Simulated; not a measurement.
Spin states of RuH4, started tetrahedral. Each multiplicity (1, 5) was relaxed separately, from its own r2SCANh/def2-TZVP with def2 ECPs geometry; that of the singlet:

```xyz
5

Ru     0.0000     0.0000     0.0000
H     -0.0193     0.0116     1.5527
H      1.4703    -0.0073    -0.4995
H     -0.7225     1.2657    -0.5361
H     -0.7285    -1.2700    -0.5172
```

Charge 0. Energies are electronic, without zero-point terms. Runs at multiplicity 3 are not shown (unconverged, doubtful or too high), so this orders the listed states alone. The multiplicity alone is fixed; the spatial state is the one that the search reached.

Results with CCSD(T)/def2-TZVP with def2 ECPs (restricted for the singlet, unrestricted otherwise):

```json
[
 {"state": "singlet", "ΔE (kcal/mol)": "0.0", "<S²> of the reference": "0.00", "point group": "Td", "bonding": "same bonds, tetrahedral", "Hessian": "minimum"},
 {"state": "quintet", "ΔE (kcal/mol)": "39.9", "<S²> of the reference": "6.06", "point group": "Cs", "bonding": "same bonds, four-coordinate with largest angles of 142° and 132°", "Hessian": "minimum"}
]
```

- singlet: distances Ru1–H2 1.557 Å, Ru1–H3 1.557 Å, Ru1–H4 1.557 Å, Ru1–H5 1.557 Å; angles at Ru1 109, 109, 109, 109, 109, 109°.
- quintet: distances Ru1–H2 1.606 Å, Ru1–H3 1.650 Å, Ru1–H4 1.668 Å, Ru1–H5 1.650 Å; angles at Ru1 66, 66, 111, 111, 132, 142°.

Frozen orbitals beyond the core potentials: 0. Spin–orbit coupling is left out, which matters for heavy atoms.
